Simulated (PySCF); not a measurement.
Changes within a family of molecules, several properties at once.

PySCF, B3LYP/def2-SVPD, density fitting, gas phase; each molecule at its own PBE0-D3(BJ)/def2-SVP geometry, one conformer. Singlet excitations by full TDDFT with frozen cores, triplets by Tamm–Dancoff TDDFT and ionisation energies by ΔSCF, from the lowest of the holes tried. 

Torsions of the conformers computed, which needn't be the lowest (atom-mapped SMILES):
- `[CH2:1]=[N:2][AlH2-:3][N+:4]([CH3:5])([CH3:6])[CH3:7]`: C1–N2–Al3–N4 177°, N2–Al3–N4–C5 59°
- `[CH3:1][N:2]([CH3:3])[AlH2-:4][N+:5]([CH3:6])([CH3:7])[CH3:8]`: C1–N2–Al4–N5 -93°, N2–Al4–N5–C6 180°
- `[CH3:1][N+:2]([CH3:3])([CH3:4])[AlH2-:5][CH2:6][C:7]([F:8])([F:9])[F:10]`: C1–N2–Al5–C6 -56°, N2–Al5–C6–C7 -154°, Al5–C6–C7–F8 -168°
- `[CH3:1][N+:2]([CH3:3])([CH3:4])[AlH2-:5][CH2:6][F:7]`: C1–N2–Al5–C6 62°, N2–Al5–C6–F7 -178°
- `[CH3:1][N+:2]([CH3:3])([CH3:4])[AlH2-:5][C:6]([Cl:7])([Cl:8])[Cl:9]`: C1–N2–Al5–C6 -61°, N2–Al5–C6–Cl7 180°
- `[CH3:1][N+:2]([CH3:3])([CH3:4])[AlH2-:5][c:6]1[cH:7][cH:8][cH:9][s:10]1`: C1–N2–Al5–C6 61°, N2–Al5–C6–C7 1°

Reference: `C=[N][AlH2-][N+](C)(C)C`, with HOMO energy -5.60 eV, LUMO energy -0.38 eV, lowest singlet excitation 3.56 eV, lowest triplet excitation 3.00 eV, mean polarisability 98.6 au, dipole moment 3.89 D and vertical ionisation energy 7.86 eV.

Changes against it:

```tsv
molecule	Δ HOMO energy (eV)	Δ LUMO energy (eV)	Δ lowest singlet excitation (eV)	Δ lowest triplet excitation (eV)	Δ mean polarisability (au)	Δ dipole moment (D)	Δ vertical ionisation energy (eV)
C[N+](C)(C)[AlH2-][CH2]F	-1.13	+0.14	+2.18	+2.49	-8.5	+3.06	+1.19
C[N+](C)(C)[AlH2-][C](Cl)(Cl)Cl	-1.60	-0.43	+1.66	+1.77	+30.9	+2.56	+1.28
C[N+](C)(C)[AlH2-][c]1cccs1	-0.50	+0.04	+1.77	+0.70	+40.9	+1.76	+0.09
```

Rows whose labels were lost:

```
row  Δ HOMO energy (eV)  Δ LUMO energy (eV)  Δ lowest singlet excitation (eV)  Δ lowest triplet excitation (eV)  Δ mean polarisability (au)  Δ dipole moment (D)  Δ vertical ionisation energy (eV)
  P               +0.34               +0.36                             +1.01                             +1.51                       +12.7                +0.77                              -0.53
  Q               -1.82               +0.11                             +2.88                             +3.25                        +3.6                +3.79                              +1.83
```

Problem. Which row belongs to which of `C[N](C)[AlH2-][N+](C)(C)C` and `C[N+](C)(C)[AlH2-][CH2]C(F)(F)F`?

Solution. P = `C[N](C)[AlH2-][N+](C)(C)C` and Q = `C[N+](C)(C)[AlH2-][CH2]C(F)(F)F`. P and Q are told apart most clearly by the vertical ionisation energy (-0.53 against +1.83 eV).

Run times: 6 timed runs behind this (TDDFT B3LYP/def2-SVPD; inputs of 20 to 25 atoms) took 2.8 to 9.8 min of wall time each (median 5.2 min), on one thread of various Arm Neoverse processors. The hosts were shared with other jobs, which can slow a run.
